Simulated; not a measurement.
A nudged elastic band was laid between two geometries of C2H8Sn (11 atoms, charge 0, multiplicity 1).

Theory: RKS PBE0-D4/def2-SVP.

```yaml
movable_images: 7
climbing_image: yes
spring: 5.0 eV/Å²
optimiser: quadratic models (default)
start_path: through a guess of the saddle point
force_threshold: 0.03 eV/Å
iteration_limit: 60
end_points: relaxed
```

Image 0:

```xyz
11
Properties=species:S:1:pos:R:3
Sn 0.097 -0.075 0.305
H -0.454 -0.306 1.918
C 2.241 0.124 0.291
H 2.714 -0.784 0.691
H 2.595 0.285 -0.737
H 2.545 0.982 0.908
C -0.806 1.697 -0.521
H -1.895 1.569 -0.605
H -0.601 2.562 0.126
H -0.395 1.897 -1.521
H -0.360 -1.445 -0.630
```

Image 8:

```xyz
11
Properties=species:S:1:pos:R:3
Sn -1.000 -0.407 0.318
H 1.440 0.074 1.536
C 2.164 0.073 0.704
H 3.027 -0.533 1.006
H 1.736 -0.362 -0.213
H 2.473 1.107 0.500
C -0.925 1.650 -0.477
H -1.712 1.749 -1.245
H -1.103 2.402 0.305
H 0.038 1.852 -0.970
H -0.455 -1.099 -1.239
```

Task: What changes between the two ends?

Result: Bonds broken: Sn1–H2, Sn1–C3. Bonds formed: H2–C3. C2H8Sn becomes CH4 + CH4Sn.

Task: What energy profile does the band end with?

Result: It converged. The highest image is number 3 of 0 to 8, 54.7 kcal/mol above the first end and 46.1 kcal/mol above the last; the last end lies 8.7 kcal/mol above the first. Neighbouring images differ by up to 1.5 eV, so the band resolves the path poorly. A vibrational analysis at the climbing image gives one clearly imaginary mode, 1148i cm⁻¹: a first-order saddle point. The orbitals stay closed-shell, which can raise the energy where a bond breaks towards radicals; this wasn't checked here.

| image | path coordinate (Å) | energy (kcal/mol) | Sn1–H2 (Å) | Sn1–C3 (Å) | H2–C3 (Å) |
| --- | --- | --- | --- | --- | --- |
| 0 | 0.00 | 0.0 | 1.72 | 2.15 | 3.18 |
| 1 | 0.65 | 2.9 | 1.71 | 2.13 | 2.92 |
| 2 | 1.31 | 23.9 | 1.68 | 2.17 | 2.35 |
| 3 | 1.96 | 54.7 | 1.72 | 2.48 | 1.77 |
| 4 | 2.59 | 19.1 | 2.00 | 2.74 | 1.19 |
| 5 | 3.22 | 9.4 | 2.46 | 3.15 | 1.11 |
| 6 | 3.85 | 9.0 | 2.64 | 3.23 | 1.10 |
| 7 | 4.49 | 8.8 | 2.70 | 3.24 | 1.10 |
| 8 | 5.12 | 8.7 | 2.77 | 3.22 | 1.10 |

Task: What is the geometry of the highest image?

Result: 
```xyz
11
Properties=species:S:1:pos:R:3
Sn -0.460 -0.233 0.453
H 0.753 -0.201 1.666
C 1.986 0.165 0.451
H 2.545 -0.770 0.578
H 2.055 0.531 -0.583
H 2.330 0.938 1.150
C -0.791 1.648 -0.570
H -1.864 1.804 -0.744
H -0.409 2.466 0.058
H -0.259 1.645 -1.532
H -0.206 -1.489 -0.699
```

The band took 19 iterations and of the order of 9 core-minutes.

The run took 4.8 min on 2 threads of Arm Neoverse V2 (shared host), peak memory 0.21 GiB.
